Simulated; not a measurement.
All-electron atom: Rn LII in [Ar] 3d10 4s2 4p5. All-electron calculation, scalar-relativistic Kohn-Sham, PBE, spin-unpolarised, spherical densities, point nucleus. Program: a radial shooting solver on a logarithmic mesh with Libxc functionals.

Radial electron density D(r) = 4 pi r^2 rho(r):

```
   r/bohr * D(r) (the largest magnitude, 163, reaches the edge; | marks zero)
0.0006627 |  *
0.0007532 |   *
0.0008493 |   *
0.0009653 |    *
 0.001097 |     *
 0.001247 |      *
 0.001406 |       *
 0.001598 |         *
 0.001816 |           *
 0.002064 |             *
 0.002346 |               *
 0.002645 |                 *
 0.003006 |                    *
 0.003417 |                       *
 0.003883 |                          *
 0.004378 |                            *
 0.004976 |                               *
 0.005656 |                                  *
 0.006428 |                                    *
 0.007306 |                                      *
 0.008237 |                                        *
 0.009362 |                                        *
  0.01064 |                                        *
  0.01209 |                                       *
  0.01363 |                                      *
   0.0155 |                                     *
  0.01761 |                                    *
  0.02002 |                                    *
  0.02275 |                                     *
  0.02565 |                                       *
  0.02916 |                                           *
  0.03314 |                                               *
  0.03766 |                                                   *
  0.04246 |                                                      *
  0.04826 |                                                      *
  0.05485 |                                                   *
  0.06234 |                                               *
  0.07085 |                                          *
  0.07989 |                                        *
   0.0908 |                                        *
   0.1032 |                                           *
   0.1173 |                                               *
   0.1322 |                                                *
   0.1503 |                                             *
   0.1708 |                                     *
   0.1942 |                           *
   0.2207 |                   *
   0.2488 |              *
   0.2828 |            *
   0.3214 |           *
   0.3653 |         *
   0.4118 |      *
   0.4681 |   *
    0.532 |*
   0.6046 *
   0.6872 *
   0.7748 *
   0.8806 *
    1.001 *
```

D(r) has 3 maxima, at r = 0.00974, 0.0456, 0.129 bohr, and minima at 0.0192, 0.0838 bohr, inside which lie 1.87, 10.85 electrons.

Time and hardware: the calculation behind this needed 0.15 s of wall time on one thread (processor not recorded).
